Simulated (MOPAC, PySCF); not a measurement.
CzBN `N#Cc1ccc(-n2c3ccccc3c3ccccc32)cc1`, neutral singlet in the gas phase. 

Cartesian coordinates (Å):
```xyz
33

N      6.6484     0.7668     0.0955
C      5.5094     0.6354     0.0794
C      4.1064     0.4736     0.0591
C      3.3002     1.2548     0.8893
C      1.9317     1.0924     0.8712
C      1.3446     0.1551     0.0193
N     -0.0401    -0.0046    -0.0006
C     -0.9735     1.0158    -0.0769
C     -0.7820     2.3831    -0.2097
C     -1.9035     3.1866    -0.2980
C     -3.1878     2.6494    -0.2672
C     -3.3839     1.2865    -0.1663
C     -2.2722     0.4598    -0.0758
C     -2.1092    -0.9651     0.0127
C     -3.0056    -2.0234     0.0742
C     -2.5074    -3.3063     0.1852
C     -1.1359    -3.5371     0.2544
C     -0.2248    -2.4992     0.1953
C     -0.7185    -1.2109     0.0525
C      2.1536    -0.6212    -0.8124
C      3.5230    -0.4678    -0.7911
H      3.7565     1.9764     1.5505
H      1.3074     1.6750     1.5313
H      0.2074     2.8120    -0.2581
H     -1.7793     4.2547    -0.3975
H     -4.0384     3.3109    -0.3351
H     -4.3783     0.8667    -0.1629
H     -4.0689    -1.8410     0.0411
H     -3.1866    -4.1442     0.2311
H     -0.7747    -4.5492     0.3609
H      0.8346    -2.6918     0.2733
H      1.6973    -1.3284    -1.4880
H      4.1502    -1.0645    -1.4368
```
Charge 0, spin multiplicity 1.

All levels are single points at this geometry (GFN2-xTB); Pople sets use spherical d functions. Orbital energies aren't observables, and empty levels follow the basis.

| level | HOMO (eV) | LUMO (eV) | gap (eV) | dipole (D) | vertical IE, Delta-SCF (eV) |
|---|---|---|---|---|---|
| PBE-D3(BJ)/def2-SVP in PySCF | -5.28 | -2.49 | 2.79 | 3.63 | – |
| ωB97X-D3(BJ)/def2-SVP in PySCF | -8.16 | 0.26 | 8.42 | 3.63 | 7.75 |
| B3LYP/3-21G in PySCF | -5.77 | -1.52 | 4.25 | 3.38 | – |
| B3LYP/6-31G* in PySCF | -5.70 | -1.58 | 4.12 | 3.87 | 7.16 |
| BP86/6-31G* in PySCF | -5.13 | -2.35 | 2.78 | 3.86 | – |
| M06-2X/6-31G* in PySCF | -6.93 | -0.71 | 6.22 | 3.74 | – |
| PBE/6-31G* in PySCF | -5.04 | -2.26 | 2.78 | 3.81 | 7.03 |
| HF/3-21G in PySCF | -7.88 | 2.10 | 9.98 | 3.87 | – |
| HF/6-31G* in PySCF | -7.74 | 2.07 | 9.81 | 4.28 | – |
| HF/STO-3G in PySCF | -5.92 | 5.09 | 11.02 | 2.80 | – |
| AM1 in MOPAC | -8.52 | -0.79 | 7.73 | 2.49 | – |
| PM6 in MOPAC | -8.54 | -1.08 | 7.46 | 3.34 | – |
| PM7 in MOPAC | -8.56 | -1.16 | 7.40 | 3.45 | – |
